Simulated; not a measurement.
Species: Mg2, net charge 0, singlet state. 
Coordinates optimised at B3LYP-D3(BJ)/def2-TZVP:
```
Mg
Mg 1 3.6611
```
Charge 0, spin multiplicity 1.

Q: Give the harmonic wavenumbers at B3LYP-D3(BJ)/def2-TZVP (finite differences of forces, unscaled).

A: 86 cm⁻¹. Zero-point energy 0.1 kcal/mol.

Q: From these and the geometry, give the ideal-gas thermochemistry at 298.15 K and 1 atm (rigid rotor, harmonic oscillator).

A: Point group D∞h, rotational symmetry number 2. Rotational constants 3.103, 3.103 GHz. S(trans) 37.57, S(rot) 15.72, S(vib) 3.74, S(elec, spin only) 0.00, S 57.0 cal/(mol K). H(298) - H(0) 2.55 kcal/mol; G - E(el) -14.3 kcal/mol.
